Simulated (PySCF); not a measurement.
Calculation: ωB97X-D3(BJ)/def2-TZVP // PBE0-D3(BJ)/def2-SVP (PySCF 2.14.0). All species are isolated molecules in the gas phase. One relaxed conformer stands for a flexible species; it need not be the lowest. Delta-SCF ions had no search for a lower state. Excitations are Tamm–Dancoff values on a coarser integration grid. The basis has no diffuse functions, so Rydberg states are missing or too high.

Reference species: [Ga(H)3(NH3)] (neutral, multiplicity 1).

```
Item                                       Value
--------------------------------------  --------
HOMO                                    -9.99 eV
T1 excitation (TDA)                      6.50 eV
vertical ionisation energy (Delta-SCF)  10.18 eV
```

Changed species: [Ga(H)3(pyridine)] (adduct with pyridine; the reference has adduct with NH3).

Question: Predict the effect on the HOMO, T1 excitation (TDA) and vertical ionisation energy (Delta-SCF).

Answer: the HOMO rises by 0.33 eV, to -9.66 eV; the T1 excitation (TDA) falls by 2.09 eV, to 4.41 eV; the vertical ionisation energy (Delta-SCF) falls by 0.51 eV, to 9.67 eV.
